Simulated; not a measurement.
Relaxation path of ZnCl2 (intended: bonds Zn1–Cl2, Zn1–Cl3) (bond Zn1-Cl2 stretched by 1.4 A). Level of theory: PBE0/def2-TZVP, unrestricted as run.

```xyz
3

Zn    -0.3316    -0.0824     0.3179
Cl     2.1821     0.5424    -2.0922
Cl    -1.8506    -0.4600     1.7743
```
Charge 0, spin multiplicity 3.

Energy above the end point at the optimiser's evaluations (trial steps that it rejected included):

```json
[
 {"evaluation": "1", "kcal/mol": "0.70"},
 {"evaluation": "2", "kcal/mol": "0.57"},
 {"evaluation": "3", "kcal/mol": "0.17"},
 {"evaluation": "4", "kcal/mol": "0.03"},
 {"evaluation": "5", "kcal/mol": "0.01"},
 {"evaluation": "6", "kcal/mol": "0.00"},
 {"evaluation": "7", "kcal/mol": "0.00"},
 {"evaluation": "8", "kcal/mol": "0.00"},
 {"evaluation": "9", "kcal/mol": "0.00"},
 {"evaluation": "10", "kcal/mol": "0.00"}
]
```

Distances along the way (Å):

```
evaluation  Zn1–Cl2
----------  -------
1              3.54
2              3.55
4              4.13
6              4.34
8              4.41
10             4.41
```

Outcome: it ends as separated ClZn + Cl (closest contact Zn1···Cl2 4.4 Å); no bound minimum reached, the pieces drift apart (C∞v). The multiplicity was held at 3; this triplet is an excited state of ZnCl2, whose ground state, the linear closed-shell singlet, was not run. Which piece holds the spin is not read from the run. Distances between the pieces and their soft modes are only loosely converged. Another start of this set ends 18.4 kcal/mol lower at this level (a bent triplet with the intended bonds Zn1–Cl2, Zn1–Cl3; C2v). <S²> = 2.01.
